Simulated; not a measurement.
An input meant for [TcOF4]- (TcOF4⁻) (charge -1, singlet).

```yaml
crystal:
  periodic: [false, false, false]
  atoms:
    - {symbol: Tc, position_ang: [0.000350, -0.000671, 0.170546]}
    - {symbol: O, position_ang: [0.003675, -0.007064, 1.794769]}
    - {symbol: F, position_ang: [1.786812, 0.013592, -0.495859]}
    - {symbol: F, position_ang: [-0.012675, 1.790562, -0.483360]}
    - {symbol: F, position_ang: [-1.788856, -0.009729, -0.488567]}
    - {symbol: F, position_ang: [0.010694, -1.786690, -0.497529]}
basis:
  gaussian: {orbitals: def2-mTZVPP}
total_charge: -1
magnetization: {spin_polarized: true, initial_magnetization: 1}
hamiltonian: {xc: {name: HF}}
correlation: {method: ccsd}
scf: {lower_state_search: light}
```

```sh
$ dft run in.yaml --threads 4 --pin off --events-out ev --progress --plain --max-ram 3916MiB
```

Output, abridged:

```
Error: a molecule whose nuclei and cores have a total charge of 59 cannot have a net charge of -1 together with 1 unpaired electrons
```

In this input the number of unpaired electrons doesn't fit the electron count. The program refused the input.

Time and hardware: the run behind this (6 atoms in its input) lasted 0.05 s of wall time on 4 threads of Arm Neoverse V2. The host was shared, so the time is rough. The program was a development build.
